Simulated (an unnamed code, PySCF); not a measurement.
Gas-phase reaction 2 R1 + 2 R2 + 3 R3 → 6 P1 + P2, each structure at its B3LYP-D3(BJ)/def2-SVP stationary point, reached from a drawn start (curvature not checked).
P1: H2 (SMILES [H][H]), charge 0, multiplicity 1.
R1: H2O (SMILES O), charge 0, multiplicity 1.
R2: HCl (SMILES Cl), charge 0, multiplicity 1.
R3: SiH4 (SMILES [SiH4]), charge 0, multiplicity 1.
P2, Cl2H6O2Si3 (SMILES [SiH3]O[Si](Cl)(Cl)O[SiH3]) (charge 0, multiplicity 1):
```xyz
13

Si     0.022     1.190     0.259
O     -1.499     0.753     0.633
Si    -2.523    -0.571     0.561
O      0.807    -0.078    -0.406
Si     2.340    -0.626    -0.804
Cl     1.014     1.789     1.958
Cl    -0.015     2.756    -1.068
H     -2.736    -0.967    -0.858
H     -3.812    -0.167     1.179
H     -1.928    -1.709     1.314
H      2.200    -1.552    -1.957
H      2.923    -1.346     0.360
H      3.205     0.528    -1.172
```

P less R. No zero-point or thermal terms. One arrangement of each flexible species, with no search for the lowest.

Cores are frozen in the correlated methods. CBS: X⁻³ extrapolation of the correlation energy, Hartree–Fock from the larger set.

Programs: unnamed code (Gaussian orbitals); PySCF for the D3/D4 terms. All values are computed, each at the level named.

PBE/def2-TZVPP gives -102.97 kcal/mol for the reaction energy.

Task: How do the other levels lie against it? Give each less PBE: PBE-D3(BJ)/def2-TZVPP, r2SCAN/def2-TZVPP, B3LYP/def2-TZVPP, wB97M-V/def2-TZVPP, MP2/CBS(cc-pV(T+d)Z, cc-pV(Q+d)Z), MP2/CBS(cc-pV(T+d)Z, cc-pV(Q+d)Z) + ΔCCSD(T)/cc-pV(T+d)Z.

Result: PBE-D3(BJ)/def2-TZVPP -5.53; r2SCAN/def2-TZVPP -16.69; B3LYP/def2-TZVPP -3.18; wB97M-V/def2-TZVPP -14.38; MP2/CBS(cc-pV(T+d)Z, cc-pV(Q+d)Z) -26.12; MP2/CBS(cc-pV(T+d)Z, cc-pV(Q+d)Z) + ΔCCSD(T)/cc-pV(T+d)Z -14.79 kcal/mol. 0 of 6 lie above PBE; the widest gap is to MP2/CBS(cc-pV(T+d)Z, cc-pV(Q+d)Z).

The unnamed code is a quantum-chemistry and plane-wave program.
